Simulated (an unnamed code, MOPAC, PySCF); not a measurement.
Torsion H4–C1–B2–Br3 in CH4BBr (SMILES CBBr); at each angle all else is relaxed with GFN2-xTB, and the levels are single points there.
Geometry at 0° (charge 0, multiplicity 1):
```xyz
7

C     -0.73900    -0.07537    -0.04808
B      0.64656     0.53166     0.36570
Br     1.42357     1.91531    -0.61131
H     -1.18430     0.37756    -0.93209
H     -1.45709     0.01323     0.76893
H     -0.64961    -1.14735    -0.23244
H      1.23205     0.13249     1.30085
```
Energies count from the point at 0°.

Frozen-core correlation. Filled d and f shells under p-block atoms count as core. CBS(a, b) extrapolates the correlation energy as X⁻³ and adds the Hartree–Fock energy of set b. Rows in 6-31G* carry no dispersion term and start afresh at each structure (6-31G* with six Cartesian d functions); the Pople sets are all-electron and without relativity. MP2/6-31G* freezes PySCF's default core, which leaves 3d correlated. The state reached by PM6 isn't checked.

Programs: unnamed code; MOPAC for PM6 (differences of heats of formation); PySCF for 6-31G* rows, the dispersion terms. Values without a source in brackets are computed.

Energies in meV.

| dihedral (°) | PM6 | HF/cc-pVTZ | PBE-D4/def2-TZVPP | PBE0/def2-TZVPP | MP2/6-31G* | MP2/CBS(cc-pVTZ, cc-pVQZ) + ΔCCSD(T)/cc-pVTZ |
|---|---|---|---|---|---|---|
| 0 | 0.0 | 0.0 | 0.0 | 0.0 | 0.0 | 0.0 |
| 20 | -0.1 | 1.6 | 3.6 | 2.9 | 2.6 | 2.4 |
| 40 | 0.9 | 8.4 | 13.7 | 11.8 | 10.3 | 11.1 |
| 60 | 1.8 | 12.8 | 19.1 | 16.8 | 14.6 | 16.3 |
| 80 | 0.8 | (withheld) | 12.0 | 10.3 | 9.1 | 9.6 |
| 100 | 0.0 | 1.5 | 3.3 | 2.6 | 2.4 | 2.2 |
| 120 | 0.0 | 0.1 | 0.1 | 0.1 | 0.1 | 0.1 |

Problem. Some entries are withheld; supply them.

Solution. 
- 80, HF/cc-pVTZ: 7.3
